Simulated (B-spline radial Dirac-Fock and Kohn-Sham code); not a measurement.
Level of theory: Dirac-Fock energy differences between relaxed states, corrected for Breit and QED terms; a radial atomic solver. Free neutral atoms.

Task: Order these X-ray lines by photon energy, lowest first.
A. Fm Mγ
B. Ra Mζ1
C. Bk Mγ
D. Pd Lγ5
E. Rh Lβ4
F. Pd Lγ1

Result: B (2222.7 eV), E (2894.0 eV), D (3237.6 eV), F (3330.0 eV), C (4082.1 eV), A (4410.3 eV).

Values without a named source are computed, but for edge energies of neutral atoms, which are taken from tables.
